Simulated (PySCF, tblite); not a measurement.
Isomers of C7H9F, one GFN2-xTB conformer each. Single-point energies are computed at PBE0/pcSseg-1 (PySCF, gas phase, no added dispersion term), electronic only.

**Question.** Rank them by PBE0/pcSseg-1 energy, lowest first (kJ/mol).
A. `[CH2:1]=[CH:2][C@@H:3]1[C:4](=[CH2:5])[CH2:6][C@H:7]1[F:8]` with C1–C2–C3–C4 -129°, C2–C3–C4–C5 47°, C3–C4–C6–C7 9°, C4–C6–C7–F8 -127°, C2–C3–C7–C6 128°
B. `[CH:1]#[C:2]/[C:3](=[CH:4]/[F:5])[CH2:6][CH2:7][CH3:8]` with C2–C3–C6–C7 58°, C3–C6–C7–C8 64°
C. `[CH:1]#[C:2][CH2:3]/[C:4]([CH3:5])=[CH:6]/[CH2:7][F:8]` with C2–C3–C4–C5 66°, C4–C6–C7–F8 175°
D. `[CH2:1]=[CH:2]/[CH:3]=[C:4](/[CH:5]=[CH2:6])[CH2:7][F:8]` with C1–C2–C3–C4 -178°, C3–C4–C5–C6 176°, C3–C4–C7–F8 -114°
E. `C1(C)C[C@@H]2[C@@H](C2)C=1F`

**Answer.** E (0.0), D (74.7), A (91.4), B (136.2), C (160.5).

As drawn, the lowest has a three-membered ring, which the highest lacks; the highest has a C≡C bond, which the lowest lacks. GFN2-xTB itself gives, in the same order: 0.0, 149.4, 111.6, 161.4, 174.3. Both levels put the same isomer lowest; measured from each level's own lowest isomer, the values differ by up to 74.7 kJ/mol (C=C/C=C(/C=C)CF: 149.4 against 74.7).

**Question.** Which frontier levels, dipoles and rotational constants go with these structures?

**Answer.** 
| SMILES | HOMO (eV, PBE0/pcSseg-1) | LUMO (eV) | dipole (D) | A, B, C (MHz) |
| --- | --- | --- | --- | --- |
| CC1=C(F)[C@@H]2C[C@@H]2C1 | -6.37 | 0.76 | 1.75 | 3071, 2101, 1394 |
| C=C/C=C(/C=C)CF | -6.47 | -1.64 | 1.89 | 3596, 1171, 918.7 |
| C=C[C@@H]1C(=C)C[C@H]1F | -7.34 | -0.10 | 1.47 | 2406, 1904, 1153 |
| C#C/C(=C/F)CCC | -6.92 | -0.62 | 0.92 | 1991, 1840, 1130 |
| C#CC/C(C)=C/CF | -7.27 | 0.08 | 1.96 | 4495, 886.2, 827.8 |

**Question.** What happens when harmonic zero-point energies from GFN2-xTB frequencies are added?

**Answer.** 
```
                   SMILES  ZPE (kJ/mol)  electronic (kJ/mol)  with ZPE (kJ/mol)
CC1=C(F)[C@@H]2C[C@@H]2C1         367.2                  0.0                0.0
          C=C/C=C(/C=C)CF         355.9                 74.7               63.5
  C=C[C@@H]1C(=C)C[C@H]1F         359.7                 91.4               84.0
           C#C/C(=C/F)CCC         357.8                136.2              126.8
           C#CC/C(C)=C/CF         353.9                160.5              147.3
```

The zero-point energies span 13.3 kJ/mol. The order is unchanged.

Wall-clock times with 17 atoms in the input, where recorded: PBE0/pcSseg-1 NMR shielding in PySCF (5 runs), 22 to 43 s each. They ran on one thread of various Arm Neoverse processors (where recorded). Some hosts were shared with other jobs, which can slow a run.
